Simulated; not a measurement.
Program: an electronic-structure code.

Input:

```yaml
accuracy: low
crystal:
  lattice:
    - [6.42, 0.0, 0.0]
    - [4.815, 8.339825, 0.0]
    - [0.0, 0.0, 19.21304]
  atoms:
    - { symbol: Mg, position: [0.0, 0.0, 0.052048] }
    - { symbol: Mg, position: [0.5, 0.0, 0.052048] }
    - { symbol: Mg, position: [0.0, 0.3333333, 0.052048] }
    - { symbol: Mg, position: [0.5, 0.3333333, 0.052048] }
    - { symbol: Mg, position: [0.0, 0.6666667, 0.052048] }
    - { symbol: Mg, position: [0.5, 0.6666667, 0.052048] }
    - { symbol: Mg, position: [-0.1666667, 0.2222222, 0.1877121] }
    - { symbol: Mg, position: [0.3333333, 0.2222222, 0.1877121] }
    - { symbol: Mg, position: [-0.1666667, 0.5555556, 0.1877121] }
    - { symbol: Mg, position: [0.3333333, 0.5555556, 0.1877121] }
    - { symbol: Mg, position: [-0.1666667, 0.8888889, 0.1877121] }
    - { symbol: Mg, position: [0.3333333, 0.8888889, 0.1877121] }
    - { symbol: Mg, position: [0.0, 0.0, 0.3233762] }
    - { symbol: Mg, position: [0.5, 0.0, 0.3233762] }
    - { symbol: Mg, position: [0.0, 0.3333333, 0.3233762] }
    - { symbol: Mg, position: [0.5, 0.3333333, 0.3233762] }
    - { symbol: Mg, position: [0.0, 0.6666667, 0.3233762] }
    - { symbol: Mg, position: [0.5, 0.6666667, 0.3233762] }
    - { symbol: C, position: [0.7420164, 0.492641, 0.5119086] }
    - { symbol: H, position: [0.750726, 0.491031, 0.5691614] }
basis:
  ecutwfc: 420.0
kpoints:
  mp_grid: { grid: [2, 2, 1] }
hamiltonian:
  xc: lda
scf:
  occupations: { method: fermi_dirac, width: 0.15 }
  lower_state_search: "off"
  max_iter: 67
md:
  timestep: -0.5
  n_steps: 25
  ensemble: nve
  initial_velocities: zero
  seed: 233076
  initial_site_velocities:
    - { site: 18, velocity: [0.007826, 0.0, -0.009326] }
    - { site: 19, velocity: [0.007826, 0.0, -0.009326] }
  constraints: [{ sites: [0, 1, 2, 3, 4, 5] }]
```

Command:

```bash
$ dft run input.yaml --threads 2 --pin off --max-ram 5120MiB --backend cpu --events-out ev --progress --plain --runs-dir out
```

Task: What happens when this is run?

Result: The input was rejected before any iteration.

```
Error: invalid value for `md.timestep`: must be finite and > 0; got -0.5 fs
```

Run time: the LDA dynamics run behind this (20 atoms in its input) lasted 0.02 s of wall time on 2 threads of AMD EPYC 9R45 (Zen 5). The host was shared, and the program was a development build.
